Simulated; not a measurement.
Reactions of BH$_{5}$SSiZn (`[BH2][Zn][S][SiH3]`).

Program: an electronic-structure code. Geometries: PBE0-D4/def2-TZVP. ΔE: electronic, gas phase. CBS: MP2 limit from def2 TZ/QZ plus the TZ coupled-cluster correction, frozen cores. This one scheme is used for every species. For Br outer-core shells are correlated without core-valence functions, which leaves a few kJ/mol of doubt a bond. Scalar relativity is left out up to krypton. Each species was taken in one conformer, which may not be the lowest. Close contacts that the SMILES don't draw, and that count in the energies: Cl···B 2.15 Å in `BC(F)Cl`.

Q: Order these by ΔE at CCSD(T)/CBS, lowest first. (Estimate.)
A. `[BH2][Zn][S][SiH3]` + `C[SiH2]Br` → `[CH3][Zn][S][SiH3]` + `B[SiH2]Br`
B. `[BH2][Zn][S][SiH3]` + `COCN` → `BOCN` + `[CH3][Zn][S][SiH3]`
C. `[BH2][Zn][S][SiH3]` + CH₄ → `[CH3][Zn][S][SiH3]` + BH₃
D. `[BH2][Zn][S][SiH3]` + `C=CCN` → `[BH2][Zn][NH2]` + `C=CCS[SiH3]`
E. `[BH2][Zn][S][SiH3]` + `CC(F)Cl` → `BC(F)Cl` + `[CH3][Zn][S][SiH3]`

A: B (-239.2 kJ/mol), E (-30.9 kJ/mol), C (+8.3 kJ/mol), A (+25.1 kJ/mol), D (+57.6 kJ/mol).

Largest T1 diagnostic: 0.016, for `[BH2][Zn][NH2]`.

Wall times of runs on species here (4 to 13 atoms): PBE0-D4/def2-TZVP relaxation (13 runs), 0.85 to 58 s each; PBE0-D4/def2-TZVP vibrational analysis (12 runs), 1.7 s to 3.4 min each. They ran on 2 to 4 threads of various AMD EPYC, Arm Neoverse and Intel Xeon processors (where recorded). Some hosts were shared, and the program was a development build.
